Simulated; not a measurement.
Reactions of `C[N](C)[In]([SH])[Cl]`.

Program: an electronic-structure code. Geometries: PBE0-D4/def2-TZVP. ΔE: electronic, gas phase. CCSD(T)/CBS is the MP2 limit (def2-TZVPP, def2-QZVPP) plus CCSD(T) − MP2 in def2-TZVPP, frozen cores. This one scheme is used for every species. DFT in def2-TZVPP. Open shells (•) are unrestricted, without spin–orbit coupling. def2 core potentials past Kr. For In outer-core shells are correlated without core-valence functions, which leaves a few kJ/mol of doubt a bond. One conformer a species, not always the lowest.

| reaction | HF/CBS(def2) (kJ/mol) | r2SCAN-D4 (kJ/mol) |
| --- | --- | --- |
| `C[N](C)[In]([SH])[Cl]` + ethane → `C[CH2][In]([SH])[N](C)C` + HCl | 182 | 151 |
| `C[N](C)[In]([SH])[Cl]` + H₂S → `[SH][In]([SH])[Cl]` + dimethylamine | -99 | -85 |
| `C[N](C)[In]([SH])[Cl]` + NH₃ → `C[N](C)[In]([NH2])[Cl]` + H₂S | 89 | 89 |
| `C[N](C)[In]([SH])[Cl]` + H–F → `C[N](C)[In]([F])[SH]` + HCl | 61 | 56 |
| `C[N](C)[In]([SH])[Cl]` + H₂O → `[OH][In]([SH])[Cl]` + dimethylamine | -35 | -22 |
| `C[N](C)[In]([SH])[Cl]` + HCl → `C[N](C)[In]([Cl])[Cl]` + H₂S | -39 | -23 |
| `C[N](C)[In]([SH])[Cl]` + HCl → `[SH][In]([Cl])[Cl]` + dimethylamine | -135 | -106 |
| `C[N](C)[In]([SH])[Cl]` + dimethylamine → `C[N](C)[In]([SH])[N](C)C` + HCl | 160 | 132 |
| `C[N](C)[In]([SH])[Cl]` + H₂ → `C[N](C)[InH][SH]` + HCl | 98 | 100 |
| `C[N](C)[In]([SH])[Cl]` → `[SH][In][Cl]`• + `C[N]C`• | 120 | 213 |

**Question.** Give the CCSD(T)/CBS values in the same order. (Estimate.)

**Answer.** Computed: 143, -74, 84, 63, -10, -22, -94, 119, 100, 266 kJ/mol.

Largest T1 diagnostic: 0.018, for `[SH][In][Cl]`•.

Wall times of runs on species here (2 to 21 atoms): PBE0-D4/def2-TZVPP single point (20 runs), 0.05 to 13 s each on 2 to 4 threads, plus one NVIDIA H100 GPU for 7 of the runs; PBE0-D4/def2-TZVP relaxation (20 runs), 0.15 s to 3.4 min each on 2 to 4 threads, plus one NVIDIA H100 GPU for 7 of the runs. The processor was AMD EPYC 7R13 (where recorded). Some hosts and some GPUs were shared with other jobs. The program was a development build.
